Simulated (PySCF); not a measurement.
Gas-phase reaction: Ga(CH₃)₃ + 4 CH = GaH(CH₃)₂ + C₅H₆ (cyclopentadiene)

Method: PySCF energies plus ideal-gas RRHO corrections (1 bar). † marks an energy on the PBE0/def2-TZVP geometry and frequencies; other levels use their own. Open shells (unrestricted): CH (multiplicity 2, electronic degeneracy 4); the rest are closed-shell singlets. Spin-orbit splitting is ignored; it lowers the true energy and changes the entropy of CH. Ga: all electrons, no relativistic terms. Methyl groups turn as free rotors in Ga(CH₃)₃, GaH(CH₃)₂. GaH(CH₃)₂: computed as isolated molecules; such fragments, hydroxides, amides, oligomers or adducts are transient or little studied in the gas. The harmonic model lacks anharmonicity and excited electronic states, which grow with temperature; levels with a mode under 35 cm⁻¹ are left out. Warning, spin contamination: CH (BLYP/def2-TZVP†, PBE0/def2-TZVP, r2SCAN/def2-TZVP†, ωB97M-V/def2-TZVP†).

ΔH° and ΔS° at 298 K: BLYP/def2-TZVP† -2139 kJ, -495 J/K; PBE0/def2-TZVP -2260 kJ, -495 J/K; r2SCAN/def2-TZVP† -2232 kJ, -495 J/K; ωB97M-V/def2-TZVP† -2202 kJ, -495 J/K.

Problem. With the heat capacities included, give log10 K (1 bar) at 500, 600, 1000, 1600, 1800 K from BLYP/def2-TZVP†, PBE0/def2-TZVP, r2SCAN/def2-TZVP†, ωB97M-V/def2-TZVP†.

Solution. 
```
T (K)  BLYP/def2-TZVP†  PBE0/def2-TZVP  r2SCAN/def2-TZVP†  ωB97M-V/def2-TZVP†
-----  ---------------  --------------  -----------------  ------------------
500              197.3           210.0              207.0               203.9
600              159.9           170.5              168.0               165.4
1000              85.0            91.3               89.9                88.3
1600              43.0            47.0               46.0                45.1
1800              35.3            38.8               38.0                37.1
```
